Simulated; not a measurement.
La4+, configuration [Kr] 4d10 5s2 5p5.

Calculated with a radial shooting solver on a logarithmic mesh with Libxc functionals: Dirac Kohn-Sham, exchange-only PBE, spin-unpolarised, spherical densities, point nucleus; open shells fill j = l - 1/2 first.

Energy parts (Ry):
part                   energy
total             -16982.8254
kinetic            18182.2587
electron-nucleus  -41185.1387
Hartree             6419.6256
exchange            -399.5709

Orbitals (lengths in bohr, moments of r in powers of bohr; r(max) is where P^2 peaks):
orbital,occ.,eigenvalue (Ry),<r^2>,r(max),<r^4>
1s1/2,2,-2848.669,0.0008536,0.01607,1.918e-06
2s1/2,2,-455.5669,0.01356,0.09109,0.0003177
2p1/2,2,-429.7932,0.009959,0.06950,0.0002005
2p3/2,4,-399.4241,0.01123,0.07466,0.0002480
3s1/2,2,-99.53491,0.09285,0.2606,0.01308
3p1/2,2,-88.67370,0.08769,0.2473,0.01223
3p3/2,4,-82.75489,0.09533,0.2585,0.01438
3d3/2,4,-63.73765,0.07845,0.2082,0.01113
3d5/2,6,-62.47113,0.08062,0.2114,0.01171
4s1/2,2,-22.21089,0.4825,0.6084,0.3386
4p1/2,2,-18.21412,0.5169,0.6189,0.3997
4p3/2,4,-16.95207,0.5588,0.6430,0.4668
4d3/2,4,-10.39955,0.6705,0.6669,0.7297
4d5/2,6,-10.18000,0.6873,0.6748,0.7665
5s1/2,2,-5.37084,2.577,1.394,9.536
5p1/2,2,-4.23427,3.140,1.512,14.44
5p3/2,3,-4.02664,3.386,1.571,16.76
4f5/2,0,-2.91752,1.440,0.7339,4.727
4f7/2,0,-2.89528,1.461,0.7384,4.861
5d3/2,0,-2.44041,5.657,1.957,48.45
5d5/2,0,-2.41485,5.773,1.980,50.38
6s1/2,0,-2.07644,11.40,3.077,177.3
6p1/2,0,-1.73238,14.08,3.419,272.0
6p3/2,0,-1.68013,14.84,3.518,302.1

The highest occupied level is 5p3/2 at -54.785 eV. The density falls to 0.001 e/bohr^3 at r = 3.37 bohr. For comparison, the ionisation energy in NIST's Atomic Spectra Database is 62 eV (semi-empirical). In exact Kohn-Sham theory the highest level is minus the ionisation energy, but local and semilocal functionals leave it too shallow, through self-interaction and a potential that decays too fast; potentials with the right tail come closer. Summed over all electrons, <r^2> = 34.27 bohr^2, which gives a Langevin (diamagnetic) susceptibility term of -27.1 x 10^-6 cm^3/mol.

Beside tabulated values, note that spin-unpolarised runs miss the spin-polarisation part of the exchange energy of open shells.

Timing: the run behind this took 0.17 s on one thread (processor not recorded).
